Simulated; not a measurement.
Input for the program:
Input:
```yaml
crystal:
  periodic: [false, false, false]
  atoms:
    - {symbol: Cl, position_ang: [-0.00000000, -0.00000000, -2.27968828]}
    - {symbol: I, position_ang: [0.00000000, 0.00000000, 0.73122077]}
basis:
  gaussian:
    orbitals: def2-SVP
hamiltonian:
  xc: hf
total_charge: -1
magnetization: {spin_polarized: true, initial_magnetization: 1}
scf: {lower_state_search: standard}
```

Question: What does this run give for the <S^2>, number of basis functions, total energy?

Answer: 
```
Property                         Result
-------------------------  ------------
<S^2>                             0.764
number of basis functions            44
total energy               -756.0670 Eh
```

def2-SVP is small and has no diffuse functions, so the total energy of this anion is far from the basis-set limit.
